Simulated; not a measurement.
Species: Rg. Configuration: [Rn] 5f14 6d10 7s1 (a chosen configuration; the ground configuration is not known).

Method: non-relativistic Kohn-Sham, exchange-only PBE, spin-polarised, spherical densities, point nucleus; open shells are filled with parallel spins first (spin-orbit coupling, left out, can overturn this in heavy ions); relativity is left out, which matters for an element this heavy; computed with a radial shooting solver on a logarithmic mesh with Libxc functionals.

Energy parts (eV):
total: -1090475.23
kinetic: 1090475.23
electron-nucleus: -2585831.45
Hartree: 420793.40
exchange: -15912.41

Orbitals (lengths in bohr, moments of r in powers of bohr; r(max) is where P^2 peaks; r(90%) holds 90 % of the orbital's charge):
| orbital | occ. | eigenvalue (eV) | <r> | r(max) | <1/r> | r(90%) |
|---|---|---|---|---|---|---|
| 1s up | 1 | -148348.6 | 0.01361 | 0.009040 | 110.4 | 0.0242 |
| 1s down | 1 | -148348.6 | 0.01361 | 0.009040 | 110.4 | 0.0242 |
| 2s down | 1 | -26729.74 | 0.05656 | 0.04867 | 26.40 | 0.0865 |
| 2s up | 1 | -26729.74 | 0.05656 | 0.04867 | 26.40 | 0.0865 |
| 2p down | 3 | -26021.01 | 0.04759 | 0.03758 | 26.45 | 0.0766 |
| 2p up | 3 | -26021.01 | 0.04759 | 0.03758 | 26.45 | 0.0766 |
| 3s up | 1 | -7172.800 | 0.1388 | 0.1300 | 10.57 | 0.202 |
| 3s down | 1 | -7172.799 | 0.1388 | 0.1300 | 10.57 | 0.202 |
| 3p up | 3 | -6811.342 | 0.1311 | 0.1214 | 10.54 | 0.194 |
| 3p down | 3 | -6811.341 | 0.1311 | 0.1214 | 10.54 | 0.194 |
| 3d down | 5 | -6135.467 | 0.1127 | 0.09385 | 10.52 | 0.173 |
| 3d up | 5 | -6135.466 | 0.1127 | 0.09385 | 10.52 | 0.173 |
| 4s up | 1 | -2005.502 | 0.2869 | 0.2769 | 4.967 | 0.406 |
| 4s down | 1 | -2005.500 | 0.2869 | 0.2769 | 4.967 | 0.406 |
| 4p up | 3 | -1827.675 | 0.2838 | 0.2723 | 4.902 | 0.406 |
| 4p down | 3 | -1827.673 | 0.2838 | 0.2723 | 4.902 | 0.406 |
| 4d up | 5 | -1493.290 | 0.2749 | 0.2581 | 4.779 | 0.403 |
| 4d down | 5 | -1493.289 | 0.2749 | 0.2581 | 4.779 | 0.403 |
| 4f up | 7 | -1022.016 | 0.2534 | 0.2117 | 4.601 | 0.383 |
| 4f down | 7 | -1022.015 | 0.2534 | 0.2117 | 4.601 | 0.383 |
| 5s up | 1 | -479.4132 | 0.5619 | 0.5426 | 2.446 | 0.787 |
| 5s down | 1 | -479.4104 | 0.5619 | 0.5426 | 2.446 | 0.787 |
| 5p up | 3 | -401.9241 | 0.5754 | 0.5510 | 2.364 | 0.812 |
| 5p down | 3 | -401.9207 | 0.5754 | 0.5510 | 2.364 | 0.812 |
| 5d up | 5 | -261.1966 | 0.6081 | 0.5689 | 2.189 | 0.874 |
| 5d down | 5 | -261.1920 | 0.6081 | 0.5689 | 2.189 | 0.874 |
| 5f up | 7 | -81.8538 | 0.6986 | 0.6077 | 1.848 | 1.05 |
| 5f down | 7 | -81.8488 | 0.6986 | 0.6077 | 1.848 | 1.05 |
| 6s down | 1 | -70.4909 | 1.192 | 1.101 | 1.094 | 1.68 |
| 6s up | 1 | -70.4810 | 1.192 | 1.101 | 1.094 | 1.68 |
| 6p up | 3 | -45.4668 | 1.302 | 1.173 | 0.9956 | 1.86 |
| 6p down | 3 | -45.4607 | 1.300 | 1.173 | 0.9965 | 1.86 |
| 6d up | 5 | -7.7215 | 1.803 | 1.421 | 0.7228 | 2.78 |
| 6d down | 5 | -7.5273 | 1.779 | 1.418 | 0.7307 | 2.72 |
| 7s up | 1 | -3.5765 | 3.802 | 3.039 | 0.3277 | 5.78 |
| 7s down | 0 | -2.8107 | 3.787 | 3.016 | 0.3298 | 5.75 |

The highest occupied level is 7s up at -3.577 eV. The electron density at the nucleus is 9.933e+05 e/bohr^3.

The calculation behind this took 0.45 s of wall time on one thread (processor not recorded).
